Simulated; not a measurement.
One start relaxed at several levels (unnamed code in def2-TZVP with def2 ECPs; correlated levels with the program's default frozen cores; PBE unrestricted, r2SCAN unrestricted, B3LYP (VWN5) unrestricted, PBE0 unrestricted, CCSD(T) unrestricted): SnH4, multiplicity 1.

```xyz
5

Sn     0.0045    -0.0099    -0.0229
H     -1.1028     1.1163    -0.5006
H      0.2734    -1.0884    -1.2018
H     -0.6060    -0.7408     1.3545
H      1.4308     0.7228     0.3709
```
Charge 0, spin multiplicity 1.

CCSD(T) started from a stationary point reached with PBE0/def2-TZVP with def2 ECPs. Bonds are judged by distance (1.2 times the sum of covalent radii, 1.32 for bridging hydrogen, 1.5 where pieces are held stiffly; atoms across a flat four-ring of two O, N, S or halogen bridges, and doubly bridged s-block atoms, are not joined).

```
level         first stationary point  lowering from it (kcal/mol)          final structure  point group  Sn–H bonds (Å)  lowest mode (cm⁻¹)  rough cost (core-s, shared machine)
------------  ----------------------  ---------------------------  -----------------------  -----------  --------------  ------------------  -----------------------------------
PBE                          minimum                          0.0  same bonds, tetrahedral           Td           1.716                 656                                   30
r2SCAN                       minimum                          0.0  same bonds, tetrahedral           Td           1.702                 681                                   50
B3LYP (VWN5)                 minimum                          0.0  same bonds, tetrahedral           Td           1.709                 684                                   40
PBE0                         minimum                          0.0  same bonds, tetrahedral           Td           1.704                 686                                   30
CCSD(T)                      minimum                          0.0  same bonds, tetrahedral           Td           1.697                 692      1000 (from a pre-relaxed start)
```

No other multiplicity that converged ends lower. Spin–orbit coupling is left out, which matters for heavy atoms.
PBE, r2SCAN, B3LYP (VWN5), PBE0: At the end point <S²> = 0.00.
CCSD(T): At the end point <S²> of the reference = 0.00.
CCSD(T): Frozen orbitals beyond the core potentials: 4.
